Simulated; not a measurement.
Results of a calculation; reference values are marked as such.
Pu III, 92 electrons, occupied as [Rn] 5f4.5 6d1.5 (fractional occupations, a model configuration). Code: a radial shooting solver on a logarithmic mesh with Libxc functionals. Model: scalar-relativistic Kohn-Sham, BLYP, spin-polarised, spherical densities, finite nucleus; open shells are filled with parallel spins first (spin-orbit coupling, left out, can overturn this in heavy ions); Fermi nuclear charge, rms radius 5.8948 fm.

Radial electron density D(r) = 4 pi r^2 rho(r):

```
   r/bohr * D(r) (the largest magnitude, 181, reaches the edge; | marks zero)
0.0008468 |     *
 0.001157 |        *
 0.001568 |            *
 0.002142 |                 *
 0.002903 |                        *
 0.003966 |                               *
 0.005418 |                                     *
 0.007342 |                                        *
  0.01003 |                                        *
   0.0137 |                                    *
  0.01857 |                                    *
  0.02537 |                                           *
  0.03466 |                                                     *
  0.04698 |                                                      *
  0.06418 |                                             *
  0.08698 |                                               *
   0.1188 |                                                     *
   0.1623 |                                        *
     0.22 |                                  *
   0.3006 |                                      *
   0.4106 |                      *
   0.5565 |            *
   0.7603 |          *
    1.039 |     *
    1.408 |   *
    1.923 | *
    2.606 |*
    3.561 *
    4.864 *
    6.592 *
```

D(r) has 4 maxima, at r = 0.00821, 0.0410, 0.115, 0.282 bohr, and minima at 0.0167, 0.0724, 0.201 bohr, inside which lie 1.84, 10.80, 30.07 electrons.

Time and hardware: the run behind this took 0.38 s of wall time on one thread (processor not recorded).
